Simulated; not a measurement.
An input meant for Cu(C2H4)Br (C₂H₄BrCu) (charge 0, singlet).

```yaml
crystal:
  periodic: [true, true, true]
  atoms:
    - {symbol: Cu, position_ang: [-0.005959, 0.007903, -1.223245]}
    - {symbol: C, position_ang: [-0.385793, 0.558890, 0.720293]}
    - {symbol: C, position_ang: [0.392405, -0.567665, 0.709263]}
    - {symbol: H, position_ang: [0.057022, 1.555776, 0.820195]}
    - {symbol: H, position_ang: [-1.474817, 0.497580, 0.820856]}
    - {symbol: H, position_ang: [-0.049471, -1.565790, 0.800578]}
    - {symbol: H, position_ang: [1.482362, -0.507589, 0.799960]}
    - {symbol: Br, position_ang: [-0.015748, 0.020905, -3.447880]}
basis:
  gaussian: {orbitals: cc-pVDZ}
hamiltonian: {xc: {name: wB97X}}
scf: {lower_state_search: off}
output: {forces: true}
```

```sh
$ dft run in.yaml --threads 4 --pin off --events-out ev --progress --plain --max-ram 3916MiB
```

Output, abridged:

```
Error: YAML parse error: error: line 2 column 3: crystal: missing field `lattice` (a structure is typed as `lattice` and `atoms`, a molecule's as `atoms` in Å alone, or read from a run's directory, `checkpoint`)
 --> <input>:2:3
1 | crystal:
2 |   periodic: [true, true, true]
3 |   atoms:
4 |     - {symbol: Cu, position_ang: [-0.005959, 0.007903, -1.223245]}
```

In this input the species is marked periodic without a cell. The input was rejected before any iteration.

Cost: the calculation behind this (8 atoms in its input) lasted 0.05 s of wall time on 4 threads of Arm Neoverse V1. The host was shared with other jobs. The program was a development build.
